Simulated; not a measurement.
Sn+, 49 electrons, occupied as [Kr] 4d10 5s2 5p0.75 6s0.25 (fractional occupations, a model configuration). Calculated with a radial shooting solver on a logarithmic mesh with Libxc functionals: non-relativistic Kohn-Sham, B86b exchange with PBE correlation, spin-polarised, spherical densities, point nucleus; open shells are filled with parallel spins first (spin-orbit coupling, left out, can overturn this in heavy ions); relativity is left out, which matters for an element this heavy.

Local quantities along the radius. ELF = 1/(1 + alpha^2) is the electron localisation function; alpha = (tau - tau_W)/tau_unif compares the Pauli kinetic energy density with that of the uniform gas (summed over spins); r v_xc is r times the local exchange-correlation potential of spin up (hartree bohr); 4 pi r^2 rho is in e/bohr.

r (bohr)    ELF    alpha   r v_xc  4 pi r^2 rho
0.002206  0.999  0.02268  -0.1286         4.316
0.002568  0.999  0.02381  -0.1422         5.641
0.003014  0.999  0.02528  -0.1585         7.430
0.003537  0.999  0.02713  -0.1770         9.712
0.004117  0.999  0.02935  -0.1967         12.42
0.004832  0.999  0.03233  -0.2199         15.93
0.005625  0.999  0.03601  -0.2442         19.94
0.006601  0.998  0.04111  -0.2722         24.92
0.007684  0.998  0.04764  -0.3008         30.33
0.009018  0.997  0.05711  -0.3329         36.59
0.01058   0.995  0.07063  -0.3662         43.17
0.01232   0.992  0.08933  -0.3983         49.32
0.01446   0.986   0.1190  -0.4314         55.14
0.01683   0.974   0.1627  -0.4608         59.47
0.01975   0.947   0.2366  -0.4883         62.18
0.02299   0.890   0.3510  -0.5098         62.68
0.02698   0.770   0.5459  -0.5270         61.15
0.03166   0.585   0.8421  -0.5394         58.29
0.03686   0.415    1.187  -0.5479         55.69
0.04326   0.321    1.455  -0.5586         54.83
0.05036   0.329    1.427  -0.5887         57.15
0.0591    0.434    1.143  -0.6589         63.20
0.0688    0.582   0.8469  -0.7445         71.03
0.08074   0.705   0.6474  -0.8255         78.37
0.09474   0.748   0.5807  -0.8816         81.20
0.1103    0.706   0.6450  -0.9054         77.87
0.1294    0.561   0.8844  -0.9017         69.48
0.1507    0.390    1.252  -0.8844         61.21
0.1768    0.325    1.442  -0.8929         57.38
0.2059    0.420    1.174  -0.9864         60.00
0.2416    0.613   0.7952   -1.116         65.49
0.2835    0.742   0.5904   -1.202         66.45
0.33      0.762   0.5593   -1.208         58.67
0.3873    0.643   0.7444   -1.129         43.42
0.4509    0.352    1.358   -1.008         29.17
0.5291    0.180    2.133  -0.8866         21.03
0.616     0.310    1.493   -1.008         20.57
0.7228    0.636   0.7560   -1.171         23.05
0.8483    0.768   0.5494   -1.259         23.24
0.9875    0.755   0.5702   -1.248         19.77
1.159     0.647   0.7392   -1.162         14.07
1.349     0.471    1.060   -1.046         9.030
1.583     0.301    1.524  -0.9329         5.378
1.843     0.243    1.766  -0.8605         3.396
2.163     0.302    1.519  -0.8320         2.247
2.538     0.449    1.108  -0.8116         1.512
2.955     0.524   0.9531  -0.7542        0.9726
3.467     0.378    1.282  -0.6585        0.5438
4.037     0.143    2.447  -0.5776        0.2852
4.737     0.055    4.147  -0.5172        0.1460
5.515     0.064    3.820  -0.4681       0.08802
6.472     0.187    2.087  -0.4239       0.05666
7.595     0.521   0.9585  -0.3846       0.03345
8.841     0.816   0.4741  -0.3617       0.01652
10.38     0.939   0.2555  -0.3177      0.005841
12.08     0.974   0.1647  -0.2481      0.001543
14.17     0.985   0.1215  -0.1679     0.0002508

On this mesh the ELF has minima near r = 0.043, 0.18, 0.53, 1.8, 4.7 bohr, which separate the shells, and maxima near 0.095 (0.75), 0.33 (0.76), 0.85 (0.77), 3.0 (0.52).

Timing: the run behind this needed 0.3 s on one thread (processor not recorded).
